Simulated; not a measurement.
Gas-phase electronic energies from the program, PBE0-D4/def2-TZVP geometries. CCSD(T)/CBS adds triple-zeta CCSD(T) − MP2 to the extrapolated MP2 energy (def2 sets, frozen cores). For Ga, Se outer-core shells are correlated without core-valence functions, which leaves a few kJ/mol of doubt a bond. Scalar relativity is left out up to krypton. One conformer a species, not always the lowest.

Reaction (substitution at a C–Se bond): `C[Se][GaH2]` + `OC1=CC1` → `COC1=CC1` + `[GaH2][SeH]`

```json
{"species": "`C[Se][GaH2]`", "HF/def2-QZVPP energy (Eh)": "-4363.99944"}
{"species": "`OC1=CC1`", "HF/def2-QZVPP energy (Eh)": "-190.77093"}
{"species": "`COC1=CC1`", "HF/def2-QZVPP energy (Eh)": "-229.81040"}
{"species": "`[GaH2][SeH]`", "HF/def2-QZVPP energy (Eh)": "-4324.95483"}
```

(1) Work out ΔE.

Largest T1 diagnostic among the species: 0.012.

## Answers

(1) ΔE = (-229.81040) + (-4324.95483) − (-4363.99944) − (-190.77093) = 0.00514 Eh = +13.5 kJ/mol. CCSD(T)/CBS gives +30.9 kJ/mol.

In def2-TZVPP, CCSD(T) changes the Hartree–Fock value by +13.8 kJ/mol (the triples alone add +1.7 kJ/mol) and MP2 changes it by +19.0 kJ/mol.

Wall-clock times of runs on species here (5 to 11 atoms): PBE0-D4/def2-TZVPP single point (4 runs), 1.8 to 2.4 s each; PBE0-D4/def2-TZVP vibrational analysis (3 runs), 51 to 91 s each. They ran on 2 to 4 threads of Arm Neoverse V1 or Arm Neoverse V2 (where recorded). Some hosts were shared, so the times are rough. The program was a development build.
